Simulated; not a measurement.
Reactions of `FC1(S)CO1`.

Calculated with an electronic-structure code (gas phase, PBE0-D4/def2-TZVP geometries, no zero-point term in ΔE). CCSD(T)/CBS adds triple-zeta CCSD(T) − MP2 to the extrapolated MP2 energy (def2 sets, frozen cores). This one scheme is used for every species, atoms too. DFT in def2-TZVPP. B3LYP here is the variant with VWN-RPA as its local correlation; programs differ in this. Open shells (•) are unrestricted, without spin–orbit coupling. Spin–orbit coupling would lower the free atoms: a little for C, F, O, S. One conformer a species, not always the lowest.

```tsv
reaction	CCSD(T)/CBS(def2) (kJ/mol)
`FC1(S)CO1` → 2 C• + F• + 3 H• + O• + S•	3019
`FC1(S)CO1` → `O=CC(F)S`	-65
`FC1(S)CO1` + H₂ → `SC1CO1` + H–F	?
`FC1(S)CO1` + SiH₄ → `[SiH3]C1(S)CO1` + H–F	-56
`FC1(S)CO1` + NH₃ → `NC1(F)CO1` + H₂S	-17
`FC1(S)CO1` + HCl → `FC1(Cl)CO1` + H₂S	?
```

(1) Fill in the missing values. (Estimate.)

Largest T1 diagnostic: 0.014, for `O=CC(F)S`.

Answers

(1) Computed: `FC1(S)CO1` + H₂ → `SC1CO1` + H–F: -83.8 kJ/mol; `FC1(S)CO1` + HCl → `FC1(Cl)CO1` + H₂S: +13.9 kJ/mol.

Wall times of runs on species here: PBE0-D4/def2-TZVP relaxation (12 runs), 0.15 to 58 s each. They ran on 2 to 4 threads of various AMD EPYC and Arm Neoverse processors (where recorded), plus one NVIDIA H100 GPU for one of the runs. Some shared hosts and GPUs; development build.
